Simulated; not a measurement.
As V, 29 electrons, occupied as [Ar] 3d10 4s0.75 5s0.25 (fractional occupations, a model configuration).

Calculated with a radial shooting solver on a logarithmic mesh with Libxc functionals: scalar-relativistic Kohn-Sham, PBE, spin-polarised, spherical densities, point nucleus; open shells are filled with parallel spins first.

Energy parts (eV):
| part | energy |
|---|---|
| total | -61406.534 |
| kinetic | 62592.866 |
| electron-nucleus | -146504.377 |
| Hartree | 24743.656 |
| exchange-correlation | -2238.679 |

Orbitals (lengths in bohr, moments of r in powers of bohr; r(90%) holds 90 % of the orbital's charge):
orbital  occ.  eigenvalue (eV)  r(90%)      <r>
1s up       1        -11773.09  0.0813  0.04550
1s down     1        -11773.01  0.0813  0.04550
2s up       1        -1539.268   0.314   0.2027
2s down     1        -1539.223   0.314   0.2027
2p up       3        -1356.273   0.289   0.1772
2p down     3        -1356.221   0.289   0.1772
3s up       1        -242.4988   0.892   0.5978
3s down     1        -242.3569   0.891   0.5974
3p up       3        -185.8420   0.944   0.6160
3p down     3        -185.6721   0.943   0.6153
3d up       5         -92.5423    1.11   0.6672
3d down     5         -92.2773    1.10   0.6640
4s up    0.75         -58.8486    2.42    1.666
4s down     0         -57.3443    2.40    1.655
4p up       0         -46.2837    2.76    1.885
4p down     0         -44.6402    2.73    1.866
4d up       0         -28.9299    3.73    2.516
5s up    0.25         -26.1090    4.91    3.479
4f up       0         -17.3734    5.34    3.639

The highest occupied level is 5s up at -26.109 eV. The configuration is held as typed, so some empty levels lie below it. Summed over all electrons, <r^2> = 15.09 bohr^2, which gives a Langevin (diamagnetic) susceptibility term of -12 x 10^-6 cm^3/mol. The density falls to 0.001 e/bohr^3 at r = 3.22 bohr. Spin moment in Bohr magnetons: 1.

Time and hardware: the run behind this took 0.21 s on one thread (processor not recorded).
